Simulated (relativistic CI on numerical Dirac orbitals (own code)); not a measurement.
# Fm⁶⁸⁺: q coefficients and field-shift factors

Computed by Dirac-Coulomb-Breit CI, separate exchange-only KLI orbitals for each configuration, derivatives by finite differences, unscaled Slater integrals, QED left out (own radial code, finite nucleus).

CI space (outside the closed core [Ar] 3d10): 4s2 4p2, 4s2 4p 4d, 4s 4p3, 4s2 4d2, 4p4, 4s2 4p 4f, 4s 4p2 4d, 4s2 4f2. Levels of other configurations are missing.

With x = (α/α₀)² − 1 an excitation energy changes as ω = ω₀ + qx; K = 2q/ω₀ is the relative enhancement. Terms are leading LS components, so labels can repeat. The field-shift factor is F = δν/δ⟨r²⟩ for the transition from the lowest level.

Lowest level 4s2 4p2 3P_0.

```tsv
Level	ω₀ (cm⁻¹)	q (cm⁻¹)	K	F (GHz/fm²)
4s2 4p2 3P_1	3933780	6.003e+06	3.05	-5030
4s2 4p2 1D_2	3985430	5.994e+06	3.01	-5030
4s 4p3 3P°_2	5370002	6.444e+06	2.4	-32900
4s 4p3 3D°_1	5556705	6.414e+06	2.31	-31300
4s2 4p 4d 3F°_2	5958562	6.147e+06	2.06	-4920
4s2 4p 4d 3D°_1	6219758	6.183e+06	1.99	-6700
4s2 4p 4d 3P°_2	6871470	6.989e+06	2.03	-5090
4s2 4p 4d 3F°_3	6884938	6.998e+06	2.03	-4790
4s 4p2 4d 3D_1	7391380	6.61e+06	1.79	-33100
4s 4p2 4d 3D_2	7444567	6.62e+06	1.78	-33100
4s2 4p2 3P_2	7960889	1.2e+07	3.02	-10200
4s2 4p2 1S_0	8076443	1.201e+07	2.97	-10200
4s 4p2 4d 3D_3	8265855	7.446e+06	1.8	-32600
```

At this charge energies of transitions that change n are usually good to better than 1 %, and those within a shell (Δn = 0) to a few per cent.
